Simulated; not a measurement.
Db2+, configuration [Rn] 5f14 6d2 7s1 (the NIST ground configuration). Calculated with a radial shooting solver on a logarithmic mesh with Libxc functionals: Dirac Kohn-Sham, PBE, spin-unpolarised, spherical densities, point nucleus; open shells fill j = l - 1/2 first.

Normalised radial functions P(r) = r R(r) (large component), r in bohr:

```
   r/bohr * 6p3/2, o 6d5/2 (the largest magnitude, 0.93, reaches the edge; | marks zero, & curves that meet)
0.0004781                             &
0.0006531                             &
0.0008922                             &
 0.001219                             &
 0.001665                             &
 0.002275                             &
 0.003108                             &
 0.004246                             o*
 0.005801                             o*
 0.007925                             o *
  0.01083                             o  *
  0.01467                             o   *
  0.02004                             |o   *
  0.02738                             |o   *
  0.03741                             | o *
  0.05111                             *   o
  0.06982                        *    |    o
  0.09539                      *      |   o
   0.1303                          *  o
    0.178                        o    |     *
   0.2432                       o     |         *
   0.3323                            o*
   0.4539               *             |       o
   0.6202                    *        |        o
   0.8472                            o|          *
    1.157                o            |                          *
    1.581        o                    |                         *
     2.16         o                   |             *
    2.951               o             |    *
    4.032                      o      |*
    5.508                           o *
    7.525                             &
```

6p3/2: eigenvalue -48.861 eV, 4 radial nodes at r = 0.0528, 0.147, 0.330, 0.723 bohr, <r> = 1.48 bohr, 90 % of the charge inside 2.13 bohr. 6d5/2 (empty): eigenvalue -17.761 eV, 3 radial nodes at r = 0.132, 0.341, 0.834 bohr, <r> = 2.24 bohr, 90 % of the charge inside 3.39 bohr.

Run time: the calculation behind this needed 0.22 s of wall time on one thread (processor not recorded).
